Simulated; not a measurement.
Start from `CN(C)BN` and change one atom or group to get `C[N](C)[GaH2]`.

PBE0-D4/def2-TZVP geometries, multiplicity 1. Each molecule was computed in one conformer, which needn't be the lowest.

Scalar relativity is left out up to krypton.

```json
{"property": "LUMO energy (ωB97M-V/def2-TZVPP) / eV", "`CN(C)BN`": "2.39"}
{"property": "ideal-gas entropy at 298 K and 1 bar (rigid rotor, harmonic PBE0-D4/def2-TZVP) / J/(mol·K)", "`CN(C)BN`": "338"}
{"property": "size of the dipole moment (B3LYP/def2-TZVPP) / D", "`CN(C)BN`": "1.20"}
{"property": "HOMO–LUMO gap (B3LYP/def2-TZVPP) / eV", "`CN(C)BN`": "6.72"}
{"property": "size of the dipole moment (PBE/def2-TZVPP) / D", "`CN(C)BN`": "1.26"}
{"property": "LUMO energy (PBE/def2-TZVPP) / eV", "`CN(C)BN`": "0.25"}
```

Task: What does the change do to each property? (Estimate.)

Result: The calculation gave: 
```tsv
property	`C[N](C)[GaH2]`	shift
LUMO energy (ωB97M-V/def2-TZVPP) / eV	0.82	-1.57
ideal-gas entropy at 298 K and 1 bar (rigid rotor, harmonic PBE0-D4/def2-TZVP) / J/(mol·K)	324	-14
size of the dipole moment (B3LYP/def2-TZVPP) / D	0.82	-0.38
HOMO–LUMO gap (B3LYP/def2-TZVPP) / eV	5.08	-1.64
size of the dipole moment (PBE/def2-TZVPP) / D	1.00	-0.26
LUMO energy (PBE/def2-TZVPP) / eV	-1.58	-1.83
```

With PBE0 the HOMO falls by 0.12 eV and the LUMO falls by 1.88 eV, so the gap narrows by about 1.76 eV. PBE moves the HOMO by -0.24 eV and ωB97M-V by -0.09 eV. The zero-point energy changes by -71.9 kJ/mol with -6 modes. Dipoles are sizes alone; their direction can turn. Modes under 60 cm⁻¹, often nearly free rotors, make the harmonic entropy too high.

B3LYP here is the variant with VWN-RPA as its local correlation; programs differ in this.

Positive LUMOs are unbound, so they and the gaps depend on the basis.

Wall times of runs on species here (12 to 14 atoms): PBE0-D4/def2-TZVPP single point (2 runs), 2.9 to 3.2 s each; B97M-V/def2-TZVPP single point (2 runs), 9.5 to 11 s each; wB97M-V/def2-TZVPP single point (2 runs), 12 to 13 s each; PBE0-D4/def2-TZVP relaxation (2 runs), 25 to 40 s each; PBE0-D4/def2-TZVP vibrational analysis (2 runs), 2.8 to 3 min each. They ran on 4 threads of Arm Neoverse V1 (where recorded). Some hosts were shared with other jobs. The program was a development build.
